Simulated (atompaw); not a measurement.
## What one change does to a pseudopotential (americium (Am), PAW (atompaw))

- Element: americium (Am)
- Generator: atompaw 4.2.0.5
- Type: PAW
- Functional: PBE
- Relativity: scalar-relativistic
- Frozen core: [Xe] 4f14 5d10
- Valence charge: 17
- Reference configuration: 5f7 6s2 6p6 6d0 7s1.5 7p0.5
- Partial waves: 6s (bound): rc 2.15 bohr; 7s (bound): rc 2.80 bohr; 6p (bound): rc 3.00 bohr; 7p (bound): rc 2.80 bohr; 6d (bound, empty): rc 3.00 bohr; 6d channel at 1.65 Ry: rc 3.00 bohr; 5f (bound): rc 1.80 bohr; 5f channel at 0.95 Ry: rc 3.00 bohr
- Local potential: vpsmatchnc scheme with l = 4 at 1 Ry, radius 2.95 bohr
- Core correction: smooth core density matched at 1.50 bohr
- Augmentation charge: sinc compensation charge, radius 2.60 bohr; PAW radius 3.00 bohr; waves and projectors: modrrkj vanderbiltortho

All-electron outer shells of the reference configuration (PBE, scalar-relativistic, ld1.x):

| shell | level (eV) | outermost node (bohr) | outermost maximum (bohr) |
| --- | --- | --- | --- |
| 5p | -233.57 | 0.39 | 0.67 |
| 5d | -111.97 | 0.41 | 0.75 |
| 6s | -51.67 | 0.73 | 1.26 |
| 6p | -23.70 | 0.83 | 1.52 |
| 7s | -4.40 | 1.66 | 3.39 |
| 5f | -3.35 | 0.41 | 0.96 |
| 6d | -1.78 | 1.01 | 2.42 |
| 7p | -1.33 | 2.14 | 5.06 |

Change: all radii scaled by about 0.86 (s 1.84, p 2.58, d 2.58, f 1.54 bohr); local potential vpsmatchnc scheme with l = 4 at 1 Ry, radius 2.54 bohr; augmentation sinc compensation charge, radius 2.24 bohr; PAW radius 2.58 bohr; waves and projectors: modrrkj vanderbiltortho; core correction smooth core density matched at 1.28 bohr.

Cutoffs: the cutoffs (Ry, on a coarse ladder) from which the occupation-weighted sum of valence levels, in a spherical-Bessel basis at the reference potential, stays within 10 and 1 mRy of its value at 400 Ry; they do not see the model core or the augmentation charge, which bear on the density cutoff.

**Question.** What does the change do?

**Answer.** The potential gets harder (50 Ry and 80 Ry → 70 Ry and 120 Ry); both files keep a bound ghost (p); the s channel binds one level more than in the base. A smaller radius makes the pseudo-wave follow the all-electron one further in, where it bends more sharply, so more plane waves are needed.

| quantity | base | changed |
| --- | --- | --- |
| cutoff, loose | 50 Ry | 70 Ry |
| cutoff, tight | 80 Ry | 120 Ry |
| loose cutoff by channel (10 mRy a level) | s 8 Ry, p 6 Ry, f 35 Ry | s 10 Ry, p 8 Ry, f 45 Ry |
| bound ghosts | p | p |
| lowest overlap eigenvalue by channel | s 0.64, p 0.89, d 1.00, f 1.00 | s 0.34, p 0.64, d 0.01, f 0.36 |

 A true bound ghost makes a file unfit for plane-wave use even where its test errors are small: the radial tests pick states by their node count and pass the ghost by. The cutoffs see the waves, projectors and local potential, not the compensation charge or the core.

Time and hardware: of two timed runs behind this, the shorter took 17 s of wall time and the longer 18 s, on one thread (processor not recorded).
